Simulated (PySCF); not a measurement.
PySCF input (M06-2X/def2-TZVPD):

```python
from pyscf import gto, scf, dft

mol = gto.M(
    atom='''
    Si   -0.24911664   -0.34554293    0.47556201
    H    -1.03104073   -1.22405466   -0.56426854
    F     0.50207486    0.67351730   -0.67706661
    ''',
    basis='def2-tzvpd',
    charge=-1,
    spin=1,
    verbose=4,
)

mf = dft.UKS(mol, xc='m062x').density_fit(auxbasis='def2-universal-jkfit')
mf.grids.level = 4
mf.conv_tol = 1e-9
mf.max_cycle = 100
mf.max_memory = 1500
mf.kernel()
if not mf.converged:
    mf = mf.newton()
    mf.kernel(mf.make_rdm1())
for _ in range(2):
    mo, _, stable, _ = mf.stability(return_status=True)
    if stable:
        break
    mf.kernel(mf.make_rdm1(mo, mf.mo_occ))
mf.analyze()
```

Output:

```
PySCF version 2.14.0

[INPUT] verbose = 4
[INPUT] num. atoms = 3
[INPUT] num. electrons = 25
[INPUT] charge = -1
[INPUT] spin (= nelec alpha-beta = 2S) = 1
[INPUT] symmetry False subgroup None
[INPUT] Mole.unit = angstrom
[INPUT] Symbol           X                Y                Z      unit          X                Y                Z       unit  Magmom
[INPUT]  1 Si    -0.249116640000  -0.345542930000   0.475562010000 AA   -0.470762222672  -0.652981501980   0.898681954148 Bohr   0.0
[INPUT]  2 H     -1.031040730000  -1.224054660000  -0.564268540000 AA   -1.948384602972  -2.313128068898  -1.066313001308 Bohr   0.0
[INPUT]  3 F      0.502074860000   0.673517300000  -0.677066610000 AA    0.948783979429   1.272763237157  -1.279470460988 Bohr   0.0

nuclear repulsion = 45.6133329610745
number of shells = 34
number of NR pGTOs = 135
number of NR cGTOs = 92
basis = def2-tzvpd
ecp = {}

******** <class 'pyscf.df.df_jk.DFUKS'> ********
method = DFUKS
initial guess = minao
damping factor = 0
level_shift factor = 0
DIIS = <class 'pyscf.scf.diis.CDIIS'>
diis_start_cycle = 1
diis_space = 8
diis_damp = 0
SCF conv_tol = 1e-09
SCF conv_tol_grad = None
SCF max_cycles = 100
direct_scf = False
number electrons alpha = 13  beta = 12
XC library pyscf.dft.libxc version 7.1.2
    S. Lehtola, C. Steigemann, M. J. T. Oliveira, and M. A. L. Marques,  SoftwareX 7, 1–5 (2018)
XC functionals = m062x
    Y. Zhao and D. G. Truhlar,  Theor. Chem. Acc. 120, 215 (2008)
    Y. Zhao and D. G. Truhlar,  Theor. Chem. Acc. 120, 215 (2008)
radial grids:
    Treutler-Ahlrichs [JCP 102, 346 (1995); DOI:10.1063/1.469408] (M4) radial grids

becke partition: Becke, JCP 88, 2547 (1988); DOI:10.1063/1.454033
pruning grids: <function nwchem_prune>
grids dens level: 4
symmetrized grids: False
atomic radii adjust function: <function treutler_atomic_radii_adjust>
small_rho_cutoff = 0
Set gradient conv threshold to 3.16228e-05
tot grids = 73464
******** <class 'pyscf.df.df.DF'> ********
auxbasis = def2-universal-jkfit
init E= -389.720339658939
  alpha nocc = 13  HOMO = -0.100227864955883  LUMO = -0.0170499190964153
  beta  nocc = 12  HOMO = -0.237485754964503  LUMO = -0.100227864955848

WARN: HOMO -0.100227864955883 >= LUMO -0.100227864955848

cycle= 1 E= -389.896274528885  delta_E= -0.176  |g|= 0.368  |ddm|= 0.868
[...]
  beta  nocc = 12  HOMO = -0.0508425784299718  LUMO = 0.149770437904713
  HOMO = 0.0218996099649  LUMO = 0.149770437905  gap/eV = 3.47954
Extra cycle  E= -389.952688159273  delta_E= -2.19e-11  |g|= 4.5e-06  |ddm|= 8.56e-06
converged SCF energy = -389.952688159273  <S^2> = 0.755626  2S+1 = 2.0056181
uhf_internal: lowest eigs of H = [0.13729843 0.16430549 0.18717982]
<class 'pyscf.df.df_jk.DFUKS'> wavefunction is stable in the internal stability analysis
**** SCF Summaries ****
Total Energy =                        -389.952688159273180
Nuclear Repulsion Energy =              45.613332961074505
One-electron Energy =                 -638.099980586852780
Two-electron Energy =                  202.533959466505110
Two-electron Coulomb Energy =          234.401145623891694
DFT Exchange-Correlation Energy =      -31.867186157386591
HOMO-LUMO gap [eV] =                     3.479542459766557
**** MO energy ****
                             alpha | beta                alpha | beta
MO #1   energy= -66.7918988489784  | -66.7876244740018  occ= 1 | 1
MO #2   energy= -24.9944803711598  | -24.9927488065172  occ= 1 | 1
MO #3   energy= -5.32411960745468  | -5.32255604803908  occ= 1 | 1
MO #4   energy= -3.63779536330835  | -3.63223450869952  occ= 1 | 1
MO #5   energy= -3.63350385971803  | -3.62980254123407  occ= 1 | 1
MO #6   energy= -3.63115667643852  | -3.6258052796887   occ= 1 | 1
MO #7   energy= -1.07575312162894  | -1.07142800692281  occ= 1 | 1
MO #8   energy= -0.38419974155584  | -0.372325602003727 occ= 1 | 1
MO #9   energy= -0.298503622453865 | -0.294595257965546 occ= 1 | 1
MO #10  energy= -0.297095108219652 | -0.282288173241861 occ= 1 | 1
MO #11  energy= -0.235422060107012 | -0.22159825327951  occ= 1 | 1
MO #12  energy= -0.0676607937193054 | -0.0508425784299718 occ= 1 | 1
MO #13  energy= 0.021899609964926  | 0.149770437904713  occ= 1 | 0
MO #14  energy= 0.17816535829375   | 0.156870072250401  occ= 0 | 0
MO #15  energy= 0.209899078566269  | 0.190488942135613  occ= 0 | 0
MO #16  energy= 0.233928781724819  | 0.219037150233723  occ= 0 | 0
MO #17  energy= 0.255966572403812  | 0.232729218417062  occ= 0 | 0
MO #18  energy= 0.269384522939911  | 0.234471614421531  occ= 0 | 0
MO #19  energy= 0.273964861669131  | 0.249715776837504  occ= 0 | 0
MO #20  energy= 0.286451273910556  | 0.261089596549739  occ= 0 | 0
MO #21  energy= 0.287672930212541  | 0.26903304378392   occ= 0 | 0
MO #22  energy= 0.302700362462581  | 0.276887809658451  occ= 0 | 0
MO #23  energy= 0.33178905741016   | 0.316747784377794  occ= 0 | 0
MO #24  energy= 0.355334078483016  | 0.346866411950155  occ= 0 | 0
MO #25  energy= 0.376606640127764  | 0.371258617463416  occ= 0 | 0
MO #26  energy= 0.4482409201574    | 0.40735782956077   occ= 0 | 0
MO #27  energy= 0.454448596520381  | 0.436189683828091  occ= 0 | 0
MO #28  energy= 0.462898465581258  | 0.448343039302152  occ= 0 | 0
MO #29  energy= 0.485463711398687  | 0.476818186014129  occ= 0 | 0
MO #30  energy= 0.498365287127642  | 0.489254204700356  occ= 0 | 0
MO #31  energy= 0.558795966557364  | 0.551391514166641  occ= 0 | 0
MO #32  energy= 0.574960475946266  | 0.575744993294088  occ= 0 | 0
MO #33  energy= 0.589354349768312  | 0.584218651874829  occ= 0 | 0
MO #34  energy= 0.594103095255814  | 0.608859738007264  occ= 0 | 0
MO #35  energy= 0.613735314017191  | 0.617633785517491  occ= 0 | 0
MO #36  energy= 0.683135397070174  | 0.684801092527818  occ= 0 | 0
MO #37  energy= 0.74508070076125   | 0.740328048984613  occ= 0 | 0
MO #38  energy= 0.748183962728777  | 0.744832675927939  occ= 0 | 0
MO #39  energy= 0.772085325469464  | 0.773296805232351  occ= 0 | 0
MO #40  energy= 0.834586354207587  | 0.834074397118928  occ= 0 | 0
MO #41  energy= 0.844577062179886  | 0.840774822418632  occ= 0 | 0
MO #42  energy= 0.861628514479907  | 0.86363370470384   occ= 0 | 0
MO #43  energy= 0.910447714467639  | 0.892691610512709  occ= 0 | 0
MO #44  energy= 1.05597480242152   | 1.05689429548874   occ= 0 | 0
MO #45  energy= 1.09119323435044   | 1.09463365482121   occ= 0 | 0
MO #46  energy= 1.23224062117761   | 1.24769043103985   occ= 0 | 0
MO #47  energy= 1.25132489486232   | 1.27632226825724   occ= 0 | 0
MO #48  energy= 1.29047552173939   | 1.302098955682     occ= 0 | 0
MO #49  energy= 1.29944112938789   | 1.31796659917881   occ= 0 | 0
MO #50  energy= 1.30654373125619   | 1.32392552973209   occ= 0 | 0
MO #51  energy= 1.30725595213069   | 1.33536325081837   occ= 0 | 0
MO #52  energy= 1.33226591898055   | 1.34703422479491   occ= 0 | 0
MO #53  energy= 1.34550607154601   | 1.36308574718212   occ= 0 | 0
MO #54  energy= 1.34655165993413   | 1.37621912223563   occ= 0 | 0
MO #55  energy= 1.3799398554628    | 1.39758852499076   occ= 0 | 0
MO #56  energy= 1.4131150366568    | 1.42097720729609   occ= 0 | 0
MO #57  energy= 1.42910224502556   | 1.45369202798187   occ= 0 | 0
MO #58  energy= 1.60508383189529   | 1.60975557912906   occ= 0 | 0
MO #59  energy= 1.63907602341601   | 1.64173996213052   occ= 0 | 0
MO #60  energy= 1.65091734833991   | 1.69296531219301   occ= 0 | 0
MO #61  energy= 1.72700901825799   | 1.75173678982651   occ= 0 | 0
MO #62  energy= 1.86653361680607   | 1.88731029641599   occ= 0 | 0
MO #63  energy= 2.09347261065133   | 2.1117999836624    occ= 0 | 0
MO #64  energy= 2.17250603055403   | 2.18323647660671   occ= 0 | 0
MO #65  energy= 2.49069387266523   | 2.50942008473907   occ= 0 | 0
MO #66  energy= 2.52008298486103   | 2.5210510496819    occ= 0 | 0
MO #67  energy= 2.56852961364982   | 2.57796648626824   occ= 0 | 0
MO #68  energy= 2.67372382306062   | 2.68429105328616   occ= 0 | 0
MO #69  energy= 2.72632193394351   | 2.73515865192949   occ= 0 | 0
MO #70  energy= 2.91142179045004   | 2.9137397995643    occ= 0 | 0
MO #71  energy= 3.02817796935116   | 3.04532511001459   occ= 0 | 0
MO #72  energy= 3.62173361471541   | 3.62747664943492   occ= 0 | 0
MO #73  energy= 3.65323937117802   | 3.65442510678636   occ= 0 | 0
MO #74  energy= 4.03764217595185   | 4.04072720947235   occ= 0 | 0
MO #75  energy= 4.36420311352488   | 4.36949032796038   occ= 0 | 0
MO #76  energy= 6.35132805323421   | 6.41716294741966   occ= 0 | 0
MO #77  energy= 6.51049659804906   | 6.53133072102892   occ= 0 | 0
MO #78  energy= 6.52745774250146   | 6.55041419948314   occ= 0 | 0
MO #79  energy= 7.15872353154741   | 7.1599303274416    occ= 0 | 0
MO #80  energy= 7.15918482835461   | 7.16041587599575   occ= 0 | 0
MO #81  energy= 7.16181710312587   | 7.16206962185598   occ= 0 | 0
MO #82  energy= 7.16754626365196   | 7.16782099734348   occ= 0 | 0
MO #83  energy= 7.2317032970154    | 7.23197854717022   occ= 0 | 0
MO #84  energy= 7.23923973692367   | 7.23872511587114   occ= 0 | 0
MO #85  energy= 7.37203061561375   | 7.37622125558404   occ= 0 | 0
MO #86  energy= 8.69549590849141   | 8.69872782764363   occ= 0 | 0
MO #87  energy= 8.71155583382971   | 8.71469183621685   occ= 0 | 0
MO #88  energy= 8.7826190315014    | 8.78641196127688   occ= 0 | 0
MO #89  energy= 8.79791635375271   | 8.79796497393767   occ= 0 | 0
MO #90  energy= 8.92568444269845   | 8.92766776255915   occ= 0 | 0
MO #91  energy= 10.9169649063013   | 10.932715092698    occ= 0 | 0
MO #92  energy= 57.4481903109034   | 57.4482854817466   occ= 0 | 0

To work with the spin densities directly, `use mulliken_meta_spin()` only printing them here.

 ** Mulliken spin pop alpha/beta on meta-lowdin orthogonal AOs **
 ** Mulliken Spin Density (per AO)  **
spin_pop of  0 Si 1s       -0.00000
spin_pop of  0 Si 2s        0.00001
spin_pop of  0 Si 3s        0.03258
spin_pop of  0 Si 4s       -0.00266
spin_pop of  0 Si 5s       -0.00081
spin_pop of  0 Si 6s       -0.00029
spin_pop of  0 Si 2px       0.00001
```
